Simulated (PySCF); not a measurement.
GeIMe3, C3H9GeI.
Bonds: Ge1–I2, Ge1–C3, Ge1–C7, Ge1–C11. Hydrogens: H4, H5, H6 on C3; H8, H9, H10 on C7; H12, H13, H14 on C11.

Method used: PySCF 2.14.0, PBE0-D3(BJ)/def2-SVP geometry optimisation, gas phase, def2 core potentials past Kr.

Question: List the bond lengths and angles at this level.

Answer: 
| bond | length (bohr) |
| --- | --- |
| Ge1–I2 | 4.822 |
| Ge1–C3, Ge1–C7, Ge1–C11 | 3.680 |
| C3–H4 and 8 like bonds | 2.078 |

Bonds in one row agree within 0.02 bohr and their mean is given. A selection of angles:
| angle | degrees |
| --- | --- |
| I2–Ge1–C3 | 106.6 |
| C3–Ge1–C7 | 112.1 |
| Ge1–C3–H4 | 110.3 |
| H4–C3–H5 | 108.9 |

All 3 C–Ge bonds measure 1.947 Å. Ge1 (germanium bonded to 3 C and I) is tetrahedral (angles from 106.6° to 112.3°).

PBE0-D3(BJ)/def2-SVP frequencies: not computed here.

Cost: the PBE0-D3(BJ)/def2-SVP geometry optimisation behind this (14 atoms in its input) took 3.9 min (wall time) on one thread of Intel Xeon at 2.5 GHz, with a peak memory of 0.56 GiB. The host was shared with other jobs, which can slow a run.
